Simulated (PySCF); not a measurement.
C3H10NSi, charge -1, singlet, geometry from GFN2-xTB (a state made from the parent by changing its charge) (in this run its highest filled SCF level lies above zero, so its values depend strongly on the basis, on diffuse functions most of all). Base run: PBE0/STO-3G run with PySCF.

Geometry (Å):
```xyz
15

C      0.2000     1.3638    -1.2440
Si    -0.1607     0.0488     0.1436
C     -0.4134    -1.5725    -0.8430
C      1.6325    -0.1481     0.8716
N     -1.4493     0.2457     1.1564
H     -0.6958     1.5328    -1.8401
H      1.0013     1.0902    -1.9302
H      0.4683     2.3218    -0.7978
H     -0.4721    -2.4224    -0.1691
H      0.3906    -1.7654    -1.5517
H     -1.3448    -1.5359    -1.4006
H      2.3966    -0.3923     0.1339
H      1.9434     0.7715     1.3683
H      1.6448    -0.9341     1.6256
H     -1.4527     1.0709     1.7495
```
Charge -1, spin multiplicity 1.
All else is at PySCF's defaults.

The base run was repeated with changes; each row names its change, and settings that it needs were set with it.

```json
[
 {"change": "base", "E (Eh)": "-458.63111", "HOMO (eV)": "6.00", "HOMO-LUMO gap (eV)": "9.13"},
 {"change": "functional = r2scan", "E (Eh)": "-458.83221", "HOMO (eV)": "7.12", "HOMO-LUMO gap (eV)": "7.12"},
 {"change": "functional = hf", "E (Eh)": "-457.21116", "HOMO (eV)": "2.16", "HOMO-LUMO gap (eV)": "17.77"},
 {"change": "functional = bp86", "E (Eh)": "-458.95396", "HOMO (eV)": "7.27", "HOMO-LUMO gap (eV)": "6.46"},
 {"change": "functional = tpss", "E (Eh)": "-459.02644", "HOMO (eV)": "7.16", "HOMO-LUMO gap (eV)": "6.78"},
 {"change": "functional = bhandhlyp", "E (Eh)": "-458.84193", "HOMO (eV)": "4.52", "HOMO-LUMO gap (eV)": "11.87"},
 {"change": "functional = camb3lyp", "E (Eh)": "-458.80910", "HOMO (eV)": "4.60", "HOMO-LUMO gap (eV)": "11.74"},
 {"change": "functional = hse06", "E (Eh)": "-458.65983", "HOMO (eV)": "6.39", "HOMO-LUMO gap (eV)": "8.32"},
 {"change": "functional = b3lyp", "E (Eh)": "-458.95202", "HOMO (eV)": "6.15", "HOMO-LUMO gap (eV)": "8.54"},
 {"change": "functional = m062x", "E (Eh)": "-458.93943", "HOMO (eV)": "4.46", "HOMO-LUMO gap (eV)": "11.55"},
 {"change": "functional = lda,vwn", "E (Eh)": "-456.12816", "HOMO (eV)": "7.54", "HOMO-LUMO gap (eV)": "6.45"},
 {"change": "functional = scan", "E (Eh)": "-458.89396", "HOMO (eV)": "7.09", "HOMO-LUMO gap (eV)": "7.14"},
 {"change": "functional = tpssh", "E (Eh)": "-459.01500", "HOMO (eV)": "6.63", "HOMO-LUMO gap (eV)": "7.81"}
]
```

Total energies compare only within one method and basis.
